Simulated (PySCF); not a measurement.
$^{17}$O chemical shifts

No solvent model, relativity neglected, one computed conformer, rapidly exchanging positions averaged. NMR shieldings at PBE0/pcSseg-1/GIAO; structure optimised with PBE0-D3(BJ)/def2-SVP; PySCF.

Shieldings were converted by a linear fit to measured shifts: $^{17}$O: δ = 261.00 − 0.871σ (rms 11.6 ppm, 25 shifts vs liquid water, solution or neat liquid). Occasional misses reach two or three times the rms, and more in compound classes unlike the fitted ones.

Task: Give the $^{17}$O shifts of `C=C=COC`.

Result: 
```json
{"compound": "C=C=COC", "environment": "ether oxygen", "δ (ppm)": "13.1"}
```

Task: Order these by $^{17}$O shift, lowest first.
A. O=Cc1ccsc1
B. C=CS(=O)(=O)C=C
C. CC(C)(C)C(N)=O
D. CCCOC

Result: D (-7.9 ppm, ether oxygen), B (136.0 ppm, S=O oxygen), C (337.7 ppm, amide-type carbonyl oxygen), A (541.9 ppm, aldehyde oxygen).

In solution the two oxygens of a carboxylic acid give one averaged line by proton exchange, and hydrogen bonding shields acid and N–H amide carbonyl oxygens by tens of ppm; neither is in these numbers.

Timing: 5 timed runs behind this (PBE0/pcSseg-1 NMR shielding; inputs of 11 to 18 atoms) needed 5.5 to 23 s of wall time each (median 12 s), on one thread of Intel Xeon at 2.3 GHz (where recorded). Some hosts were shared with other jobs.
